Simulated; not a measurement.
Values are calculated unless marked as measured or tabulated.
The americium ion Am32+, 63 electrons, occupied as [Kr] 4d10 4f14 5s2 5p1. Code: a radial shooting solver on a logarithmic mesh with Libxc functionals. Model: scalar-relativistic Kohn-Sham, BLYP, spin-polarised, spherical densities, finite nucleus; open shells are filled with parallel spins first (spin-orbit coupling, left out, can overturn this in heavy ions); Fermi nuclear charge, rms radius 5.9048 fm.

Unscreened Slater integrals over Kohn-Sham orbitals (eV). They are taken over the spin-up orbitals.

F0(5p,5p): 38.845
F2(5p,5p): 20.881
F0(5p,5s): 40.335
G1(5p,5s): 26.804
F0(5p,4f): 47.306
F2(5p,4f): 15.849
G2(5p,4f): 4.8115
G4(5p,4f): 4.5506
F0(5p,4d): 47.027
F2(5p,4d): 16.295
G1(5p,4d): 4.6223
G3(5p,4d): 4.7414
F0(5s,5s): 42.123
F0(5s,4f): 50.408
G3(5s,4f): 5.8894
F0(5s,4d): 50.085
G2(5s,4d): 6.0964
F0(4f,4f): 76.577
F2(4f,4f): 40.039
F4(4f,4f): 25.990
F6(4f,4f): 18.969
F0(4f,4d): 74.234
F2(4f,4d): 37.035
F4(4f,4d): 24.043
G1(4f,4d): 39.784
G3(4f,4d): 26.786
G5(4f,4d): 19.480
F0(4d,4d): 73.160
F2(4d,4d): 37.338
F4(4d,4d): 25.271

Derived for the open shells (J is the average intra-shell exchange parameter used in DFT+U). 5p: J = F2/5 = 4.176 eV.

Cost: the calculation behind this took 0.33 s (wall time) on one thread (processor not recorded).
